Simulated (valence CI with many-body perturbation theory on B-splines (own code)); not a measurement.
Values are calculated unless marked as measured or tabulated.
**Basis-set convergence for Lr XCI**

Method: configuration interaction combined with many-body perturbation theory (CI+MBPT): three valence electrons over a frozen Dirac-Fock core [Ne], radial functions for each j: 9 s, 9 p, 8 d, 6 f, 3 g, 1 h, with the one-electron correlation potential Σ1 (screened to all orders), the two-electron term Σ2, the three-electron term Σ3, Breit, model QED; selected single and double excitations, second order for the rest, scaled by the run's own slope (own B-spline code, finite nucleus).

No measured spectrum was set against this ion. As an estimate, large intervals hold to a few tenths of a per cent, small ones and those within an open d or f shell to about a per cent.

The reference run has the lowest level (3s^2 3p1/2) J=1/2 and an ionisation energy of 15576.3 eV. Its largest variational space holds 8377 state functions.

Levels are named by their leading jj configuration (3d3/2^4 stands for four electrons in 3d with j = 3/2), which in mixed levels can hold well under half, so a name can repeat and another be missing. Letters in brackets count levels of one name in rising energy.

Changed runs:
A. basis 6 s, 6 p, 5 d, 3 f, 1 g
B. basis 5 s, 5 p, 4 d, 2 f

Excitation energies of the reference run in cm⁻¹, and shifts in cm⁻¹:

| Level | Reference | A | B |
| --- | --- | --- | --- |
| (3s 3p1/2^2) J=1/2 | 2380600 | -114 | -232 |
| (3s^2 3p3/2) J=3/2 | 15326300 | -25 | -141 |
| (3s 3p1/2 3p3/2) J=3/2 [a] | 17294500 | -262 | -857 |
| (3s 3p1/2 3p3/2) J=5/2 | 17529700 | -8.1 | -228 |
| (3s 3p1/2 3p3/2) J=3/2 [b] | 17703200 | -29 | -237 |
| (3s 3p1/2 3p3/2) J=1/2 | 17904700 | -24 | -96 |
| (3s^2 3d3/2) J=3/2 | 18302400 | +296 | +889 |
| (3s 3p1/2 3d3/2) J=3/2 [a] | 19857100 | -168 | -642 |
| (3s 3p1/2 3d3/2) J=5/2 | 20111300 | +126 | +79 |
| (3p1/2^2 3p3/2) J=3/2 | 20134700 | -141 | -389 |
| (3s 3p1/2 3d3/2) J=1/2 | 20476800 | +216 | +417 |
| (3s 3p1/2 3d3/2) J=3/2 [b] | 20660600 | +198 | +697 |
| Ionisation energy (eV) | 15576.3 | -0.021 | -0.089 |

Time and hardware: 3 timed runs behind this needed 7.4 to 13 s of wall time each, on one thread of Arm Neoverse V2. The hosts were shared with other jobs, which can slow a run.
